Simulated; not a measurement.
Valence configurations of Rf+ (all share [Rn]). Method: scalar-relativistic Kohn-Sham, r2SCAN, spin-polarised, spherical densities, finite nucleus; open shells are filled with parallel spins first (spin-orbit coupling, left out, can overturn this in heavy ions); meta-GGA in the generalised Kohn-Sham scheme; Fermi nuclear charge, rms radius 5.95 fm (estimated from 0.836 A^(1/3) + 0.57 fm); computed with a radial shooting solver on a logarithmic mesh with Libxc functionals. Energies are relative to 5f14 6d1 7s2; eigenvalues in eV for spin up.

valence,E (eV),moment (Bohr magnetons),e(5f),e(6d),e(7p),e(7s)
5f14 6d1 7s2,0.000,1,-26.462,-9.670,-,-12.865
5f14 6d3,5.077,3,-23.496,-8.496,-,-
5f13 6d2 7s2,18.302,3,-32.381,-11.436,-,-13.857
5f13 6d1 7s2 7p1,23.422,3,-36.053,-13.631,-8.250,-15.634
5f12 6d3 7s2,39.715,5,-38.272,-13.083,-,-14.676
5f14 6d1 7s1 7p1,4.877,3,-28.229,-11.320,-7.796,-14.546
5f14 7s2 7p1,3.559,1,-29.957,-,-7.929,-14.552
5f14 6d2 7s1,1.603,3,-24.852,-9.310,-,-12.917
5f12 6d1 7s2 7p2,53.723,5,-45.798,-17.620,-9.854,-18.201
5f13.5 6d1.5 7s2,8.763,2,-29.430,-10.570,-,-13.385

NIST lists [Rn] 5f14 6d1 7s2 as the ground configuration; this level of theory agrees among the configurations tried. The energies are those of spherical high-spin densities, not of single terms.

Cost: 10 timed runs behind this needed 0.31 to 0.42 s of wall time each (median 0.35 s), on one thread (processor not recorded).
